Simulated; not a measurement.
Consider the ligand exchange at the Si–O bond: `C[O][Al]([F])[O][SiH3]` + `CC(C)S` → `CC(C)S[SiH3]` + `C[O][Al]([OH])[F]`.

Isolated molecules relaxed with PBE0-D4/def2-TZVP; ΔE leaves out vibrations. CCSD(T)/CBS is the MP2 limit (def2-TZVPP, def2-QZVPP) plus CCSD(T) − MP2 in def2-TZVPP, frozen cores. This one scheme is used for every species. DFT in def2-TZVPP. Each species was taken in one conformer, which may not be the lowest.

```json
{"species": "`C[O][Al]([F])[O][SiH3]`", "PBE0-D4 energy (Eh)": "-823.75426"}
{"species": "`CC(C)S`", "PBE0-D4 energy (Eh)": "-517.10567"}
{"species": "`CC(C)S[SiH3]`", "PBE0-D4 energy (Eh)": "-807.70876"}
{"species": "`C[O][Al]([OH])[F]`", "PBE0-D4 energy (Eh)": "-533.13550"}
```

Q: Work out ΔE.

A: ΔE = (-807.70876) + (-533.13550) − (-823.75426) − (-517.10567) = 0.01567 Eh = +41.1 kJ/mol. CCSD(T)/CBS gives +51.2 kJ/mol.

Largest T1 diagnostic among the species: 0.012.

The D4 term adds −6.2 kJ/mol with B3LYP and −3.3 kJ/mol with PBE0; it sums over pairs of atoms, weighted by their polarisabilities, and B3LYP, whose exchange is more repulsive, gets the larger term. From PBE to PBE0 (25 % exact exchange), in def2-TZVPP and without D4, ΔE moves by +6.3 kJ/mol. In def2-TZVPP, CCSD(T) changes the Hartree–Fock value by −25.8 kJ/mol (the triples alone add −5.0 kJ/mol) and MP2 changes it by −29.8 kJ/mol.

B3LYP here is the variant with VWN-RPA as its local correlation; programs differ in this.

Wall times of runs on species here (9 to 15 atoms): PBE0-D4/def2-TZVPP single point (4 runs), 1.4 to 4.1 s each on 2 to 4 threads, plus one NVIDIA H100 GPU for 2 of the runs; PBE0-D4/def2-TZVP vibrational analysis (2 runs), 93 s to 4 min each on 2 to 4 threads. The processor was AMD EPYC 7R13 (where recorded). Some hosts and some GPUs were shared, and the program was a development build.
